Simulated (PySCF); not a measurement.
Members of the series B-XY, Y = fluoro; each row names its spin state. Isolated molecules, 0 K electronic values unless said otherwise. One relaxed conformer stands for each flexible species; it need not be the lowest. Strings in code marks are SMILES.

Quantity: adiabatic spin-state energy, in kJ/mol. HF references are unrestricted for open shells and restricted for singlets. Levels without diffuse functions put anions too high.

Level 1: B3LYP-D3(BJ)/def2-TZVPD (PySCF)
Level 2: PBE-D3(BJ)/def2-TZVPD // B3LYP-D3(BJ)/def2-TZVPD (PySCF)
Level 3: SVWN5/6-31G* // B3LYP-D3(BJ)/def2-TZVPD (PySCF)
Level 4: HF/3-21G // B3LYP-D3(BJ)/def2-TZVPD (PySCF)

| species | level 2 | level 3 | level 4 |
|---|---|---|---|
| `F[B-]S`: multiplicity 3 minus multiplicity 1 | 101.5 | 95.1 | 85.9 |
| `F[B-]Cl`: multiplicity 3 minus multiplicity 1 | 151.9 | 170.0 | 127.9 |
| `F[B-][AlH2]`: multiplicity 3 minus multiplicity 1 | 12.53 | 48.0 | -34.91 |

Task: What does level 1 give for each?

Result: 
- `F[B-]S`: multiplicity 3 minus multiplicity 1: 119.9
- `F[B-]Cl`: multiplicity 3 minus multiplicity 1: 168.5
- `F[B-][AlH2]`: multiplicity 3 minus multiplicity 1: 15.87
